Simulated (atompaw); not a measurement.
## N (Z = 7): PAW (atompaw) pseudisation with PBE, scalar-relativistic reference atom.

| Property | Result |
| --- | --- |
| Element | N (Z = 7) |
| Generator | atompaw 4.2.0.5 |
| Type | PAW |
| Functional | PBE |
| Relativity | scalar-relativistic |
| Frozen core | [He] |
| Valence charge | 5 |
| Reference configuration | 2s2 2p3 |
| Partial waves | 2s (bound): rc 2.30 bohr; 2s channel at -0.75 Ry: rc 1.15 bohr; 2p (bound): rc 2.30 bohr; 2p channel at -0.05 Ry: rc 2.30 bohr; 3d channel at 0.35 Ry: rc 2.10 bohr |
| Local potential | troulliermartins scheme with l = 3 at 0 Ry, radius 1.85 bohr |
| Core correction | smooth core density matched at 2.20 bohr |
| Augmentation charge | sinc compensation charge, radius 2.05 bohr; PAW radius 2.30 bohr; waves and projectors: custom rrkj vanderbiltortho |

(1) Estimate the cutoffs (Ry, on a coarse ladder) from which the occupation-weighted sum of valence levels, in a spherical-Bessel basis at the reference potential, stays within 10 and 1 mRy of its value at 400 Ry.

(2) What does a ghost test show?

(3) Is the overlap operator S = 1 + Σ q|β⟩⟨β| positive definite (Bessel basis up to 400 Ry)?

(4) Which valence shell sets the plane-wave cutoff?

Results:

(1) 12 Ry and 15 Ry.

(2) No extra level below or beside the all-electron valence levels (s, p, d, f tested).

(3) Yes: its lowest eigenvalue is 0.26 (s channel).

(4) 2p: its level needs 15 Ry to come within 1 mRy, against 10 Ry for 2s.

Timing: the atompaw run behind this needed 1.7 s of wall time on one thread (processor not recorded).
